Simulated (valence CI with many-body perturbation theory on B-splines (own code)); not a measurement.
# Hyperfine factors and g values of Lr89+

Calculated by configuration interaction combined with many-body perturbation theory (CI+MBPT): four valence electrons over a frozen Dirac-Fock core [Ne], a basis of 11 s, 11 p, 10 d, 8 f, 5 g, 2 h functions for each j, with the one-electron correlation potential Σ1 (screened to all orders), the two-electron term Σ2, the three-electron term Σ3, Breit, model QED; selected single and double excitations, second order for the rest, scaled by the run's own slope (own B-spline code, finite nucleus).

The last digits are not significant, and no measured levels were compared; by estimate large intervals hold to a few tenths of a per cent, small ones and those within an open d or f shell to about a per cent. Among the levels kept, up to 660 cm⁻¹ of a level comes from second order outside the variational space, and about a tenth of that is noise between levels of different J, which matters for small intervals.

A/g_I is the dipole constant over the nuclear g factor μ/I (μ in nuclear magnetons, uniformly magnetised nucleus), B/Q the quadrupole constant per barn. Both hold the static response of the core; the bare values leave it out. Large factors of s and p1/2 electrons are usually good to 5 to 10 %; those of open d and f shells near neutrality can be off by tens of per cent, and small factors of p3/2, d and f electrons come from cancelling terms and can be off by a factor of two or in sign, in half-filled shells by more. B is blank for J = 1/2, where it vanishes, and for nearly pure S terms. Energies count from the lowest level. Levels with J = 0 are left out.

Levels are named by their leading jj configuration (3d3/2^4 stands for four electrons in 3d with j = 3/2), which in mixed levels can hold well under half, so a name can repeat and another be missing. Letters in brackets count levels of one name in rising energy.

| Level | E (× 10³ cm⁻¹) | g | A/g_I (MHz) | A/g_I bare | B/Q (MHz/b) | B/Q bare |
| --- | --- | --- | --- | --- | --- | --- |
| (3s^2 3p1/2 3p3/2) J=1 | 15049 | 1.476 | -2710000 | -2660000 | 781000 | 773000 |
| (3s^2 3p1/2 3p3/2) J=2 | 15149 | 1.137 | 4100000 | 4050000 | 1520000 | 1500000 |
| (3s 3p1/2^2 3p3/2) J=2 | 17450 | 1.462 | 9460000 | 9310000 | 1490000 | 1470000 |
| (3s 3p1/2^2 3p3/2) J=1 | 17708 | 1.023 | -6670000 | -6550000 | 631000 | 626000 |
| (3s^2 3p1/2 3d3/2) J=2 | 17753 | 0.752 | 4020000 | 3970000 | 346000 | 351000 |
| (3s^2 3p1/2 3d3/2) J=1 | 18420 | 0.912 | -4730000 | -4640000 | 350000 | 350000 |
| (3s 3p1/2^2 3d3/2) J=1 | 20217 | 0.460 | -8670000 | -8500000 | 142000 | 145000 |
| (3s 3p1/2^2 3d3/2) J=2 | 20316 | 1.082 | 9410000 | 9260000 | 280000 | 286000 |
| (3s^2 3p1/2 3d5/2) J=2 | 21005 | 1.266 | -2150000 | -2100000 | 231000 | 233000 |
| (3s^2 3p1/2 3d5/2) J=3 | 21039 | 1.084 | 2500000 | 2470000 | 260000 | 262000 |
| (3s 3p1/2^2 3d5/2) J=3 | 23414 | 1.312 | 6220000 | 6120000 | 252000 | 255000 |
| (3s 3p1/2^2 3d5/2) J=2 | 23599 | 1.031 | -5920000 | -5800000 | 207000 | 210000 |
| (3s^2 3p3/2^2) J=2 | 30311 | 1.303 | 713000 | 707000 | 45000 | 44500 |
| (3s 3p1/2 3p3/2^2) J=2 [a] | 32344 | 1.496 | 4990000 | 4910000 | 120000 | 118000 |
| (3s 3p1/2 3p3/2^2) J=3 | 32591 | 1.291 | 8540000 | 8400000 | 82000 | 81500 |
| (3s 3p1/2 3p3/2^2) J=2 [b] | 32824 | 1.103 | 1580000 | 1570000 | -7400 | -7000 |
| (3s 3p1/2 3p3/2^2) J=1 [a] | 32868 | 1.220 | 4330000 | 4270000 | -957000 | -949000 |
| (3s 3p1/2 3p3/2^2) J=1 [b] | 33067 | 1.306 | 8760000 | 8620000 | 906000 | 898000 |
| (3s^2 3p3/2 3d3/2) J=3 | 33283 | 1.055 | 922000 | 920000 | 1760000 | 1750000 |
| (3s^2 3p3/2 3d3/2) J=1 | 33440 | 1.130 | 1130000 | 1120000 | -816000 | -811000 |
| (3s^2 3p3/2 3d3/2) J=2 | 33467 | 1.040 | -500000 | -476000 | -75400 | -74700 |
| (3s 3p1/2 3p3/2 3d3/2) J=2 [a] | 34917 | 1.073 | 1930000 | 1910000 | -99900 | -99000 |
| (3s 3p1/2 3p3/2 3d3/2) J=1 [a] | 34999 | 1.078 | 2910000 | 2880000 | -703000 | -699000 |
| (3s 3p1/2 3p3/2 3d3/2) J=3 [a] | 35071 | 1.095 | 5410000 | 5330000 | 666000 | 663000 |
| (3s 3p1/2 3p3/2 3d3/2) J=4 | 35288 | 1.114 | 6750000 | 6650000 | 1720000 | 1710000 |
| (3s 3p1/2 3p3/2 3d3/2) J=2 [b] | 35305 | 1.249 | 5050000 | 4980000 | -75700 | -77300 |
| (3s 3p1/2 3p3/2 3d3/2) J=2 [c] | 35434 | 0.899 | 4630000 | 4560000 | -538000 | -531000 |
| (3s 3p1/2 3p3/2 3d3/2) J=3 [b] | 35566 | 1.108 | 4320000 | 4260000 | 1160000 | 1150000 |
| (3s 3p1/2 3p3/2 3d3/2) J=1 [b] | 35632 | 1.349 | 1.36e+07 | 1.34e+07 | 515000 | 512000 |
| (3s 3p1/2 3p3/2 3d3/2) J=3 [c] | 35657 | 1.039 | 2220000 | 2190000 | 1410000 | 1400000 |
| (3s 3p1/2 3p3/2 3d3/2) J=1 [c] | 35673 | 1.025 | 1.26e+07 | 1.24e+07 | 337000 | 336000 |
| (3s 3p1/2 3p3/2 3d3/2) J=2 [d] | 35733 | 1.229 | 1470000 | 1460000 | 851000 | 841000 |
| (3s 3p1/2 3p3/2 3d3/2) J=2 [e] | 35984 | 0.978 | -806000 | -778000 | 115000 | 118000 |
| (3s^2 3p3/2 3d5/2) J=4 | 35987 | 1.223 | 355000 | 358000 | 1870000 | 1860000 |

Cost: a run of the calculation behind this took 1.9 min of wall time on one thread of Arm Neoverse V2. The host was shared with other jobs, which can slow a run.
